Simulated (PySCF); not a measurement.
ZnFCl, SMILES [F][Zn][Cl]. Heavy atoms are numbered as in [Zn:1]([F:2])[Cl:3].

Coordinates come from a r2SCAN-D4/def2-TZVP optimisation.

Method: HF/def2-TZVPD (PySCF).

ESP charges are fitted to the potential on shells at 1.4 to 2.0 van der Waals radii. Atomic charges (e), one atom of each kind:

```tsv
atom	ESP fit	IAO	meta-Löwdin
Zn1	1.06	1.57	1.52
F2	-0.59	-0.84	-0.83
Cl3	-0.47	-0.73	-0.69
```
